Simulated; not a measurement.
Sc, charge -1, singlet (a state made from the parent by changing its charge) (a gas-phase anion, which may not be bound at this level); PBE/6-31G* run with an electronic-structure code.

Input for the program:
Input:
```yaml
crystal:
  periodic: [false, false, false]
  atoms:
    - {symbol: Sc, position_ang: [0.00000000, 0.00000000, 0.00000000]}
basis:
  gaussian:
    orbitals: 6-31G*
hamiltonian:
  xc: pbe
total_charge: -1
```

The log (banner, timings and long lists left out):

```
Functional definition: PBE
404 factors; their error is unknown
mean field evaluation 1: about -20681.5109 eV, gradient 2.5e1 eV
mean field evaluation 2: about -20632.3090 eV, gradient 1.1e2 eV
mean field evaluation 4: about -20650.1449 eV, gradient 8.7e1 eV
mean field evaluation 8: about -20688.4157 eV, gradient 3.0e0 eV
mean field evaluation 16: about -20688.6708 eV, gradient 2.4e-5 eV
mean field evaluation 32: about -20686.0520 eV, gradient 6.9e0 eV
mean field evaluation 64: about -20686.9048 eV, gradient 2.7e-2 eV
mean field evaluation 96: about -20681.7544 eV, gradient 2.6e1 eV
mean field evaluation 128: about -20686.8467 eV, gradient 3.7e-6 eV
mean field evaluation 160: about -20687.0219 eV, gradient 4.3e0 eV
mean field evaluation 192: about -20683.2774 eV, gradient 1.1e1 eV
mean field -20688.67082919 eV, -760.2946296879 hartree, gradient 9.2e-6 eV, S^2 0.000000; 10 other end points of the search recorded, 0 dependent functions left out
reference -20688.67084876 eV, -760.2946304072 hartree; 11, 11 occupied and 25, 25 virtual orbitals, 404 factors
Total energy: -20688.67084876 eV, -760.2946304072 hartree
```
